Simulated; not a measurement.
A set of 12 reactions (substitution), with CCSD(T)/CBS values in kJ/mol:

```tsv
reaction	ΔE
`[CH3][GeH]([Cl])[I]` + `[SH][Al]([Cl])[Cl]` → `C[S][Al]([Cl])[Cl]` + `[Cl][GeH2][I]`	67.6
`CC(C)CC(C)C` + `CC(C)(C)O` → `CC(C)COC(C)(C)C` + `CCC`	41.7
`ClCI` + HI → `ICI` + HCl	-24.2
`CCCO[SiH3]` + NH₃ → `CCCN` + `O[SiH3]`	-5.7
`C=C(C)I` + `[OH][Al]([F])[Br]` → `C[O][Al]([F])[Br]` + `C=CI`	78.9
`CCBCC` + `[NH2][Zn][SH]` → `C[S][Zn][NH2]` + `CBCC`	16.7
`FC[BH][AlH2]` + `N#CO` → `N#COCF` + `[BH2][AlH2]`	78.6
`OB(Cl)CF` + `[NH2][GeH2][OH]` → `[OH][GeH2][NH]CF` + `OBCl`	0.0
`C=C/C=C\F` + H–F → `C=CF` + `C=CF`	69.2
`C=CCOC(C)=O` + `N=C[SiH3]` → `C/N=C\[SiH3]` + `C=CCOC=O`	49.8
`CS[SiH](N)F` + `C=COCO` → `C=COCOC` + `N[SiH](F)S`	25.5
`NCN` + `[OH][SbH2]` → `NC[O][SbH2]` + NH₃	-10.5
```

Computed with an electronic-structure code on PBE0-D4/def2-TZVP structures; ΔE is electronic, products minus reactants. CCSD(T)/CBS is the MP2 limit (def2-TZVPP, def2-QZVPP) plus CCSD(T) − MP2 in def2-TZVPP, frozen cores. This one scheme is used for every species. Double bonds are as drawn, so ΔE can hold a change between cis and trans. Functionals use def2-TZVPP. B3LYP here is the variant with VWN-RPA as its local correlation; programs differ in this. def2 core potentials past Kr. For Br, Ge, I, Sb outer-core shells are correlated without core-valence functions, which leaves a few kJ/mol of doubt a bond. Scalar relativity is left out up to krypton. Each species was taken in one conformer, which may not be the lowest. Close contacts that the SMILES don't draw, and that count in the energies: Al···F 2.14 Å in `FC[BH][AlH2]`.

Question: Give the mean, mean absolute and largest difference (level minus CCSD(T)/CBS, kJ/mol) for: PBE0-D4, B3LYP-D4, ωB97M-V, B2PLYP, PBE, r2SCAN, B3LYP, HF/def2-TZVPP, MP2/def2-TZVPP, CCSD/def2-TZVPP, CCSD(T)/def2-TZVPP, HF/def2-QZVPP, MP2/CBS(def2), CCSD/CBS(def2). (An estimate is asked.)

Answer: the program gave:
```
             level  mean  mean absolute  largest
           PBE0-D4  -1.2            3.1      8.9
          B3LYP-D4  -4.1            6.1    -11.5
           ωB97M-V  -1.5            3.9    -16.1
            B2PLYP  -3.0            4.6    -10.7
               PBE  -3.1            5.8    -13.3
            r2SCAN  -1.5            4.2    -11.4
             B3LYP  -4.6            7.6    -18.9
     HF/def2-TZVPP  -6.1           12.1    -31.9
    MP2/def2-TZVPP   0.8            3.1      7.8
   CCSD/def2-TZVPP  -1.6            4.0     -9.7
CCSD(T)/def2-TZVPP  -1.5            3.0     -6.6
     HF/def2-QZVPP  -6.1           12.2    -31.6
     MP2/CBS(def2)   2.3            4.4     12.0
    CCSD/CBS(def2)  -0.1            1.7     -3.3
```

The largest T1 diagnostic in the set is 0.015, for `[NH2][Zn][SH]` (customary mark 0.02).

CCSD(T)/CBS is a level of theory with its own doubt, and the functionals carry their triple-zeta basis error, so these figures describe this set and don't rank the functionals.

Wall times of runs on species here (2 to 27 atoms): PBE0-D4/def2-TZVPP single point (46 runs), 0.15 to 17 s each on 2 to 4 threads, plus one NVIDIA H100 GPU for 4 of the runs; B97M-V/def2-TZVPP single point (38 runs), 0.45 to 26 s each on 2 to 4 threads, plus one NVIDIA H100 GPU for 2 of the runs; CCSD(T)/def2-QZVPP single point (10 runs), 0.75 s to 4.8 min each on 2 threads, plus one NVIDIA H100 GPU for 4 of the runs; MP2/def2-QZVPP single point (34 runs), 3.2 s to 1.7 min each on 2 to 4 threads, plus one NVIDIA H100 GPU for 4 of the runs; PBE0-D4/def2-TZVP relaxation (46 runs), 0.65 s to 7 min each on 2 to 4 threads, plus one NVIDIA H100 GPU for 4 of the runs; PBE0-D4/def2-TZVP vibrational analysis (35 runs), 1.2 s to 6.5 min each on 2 to 4 threads. They ran on various AMD EPYC, Arm Neoverse and Intel Xeon processors (where recorded). Some hosts and some GPUs were shared with other jobs. The program was a development build.
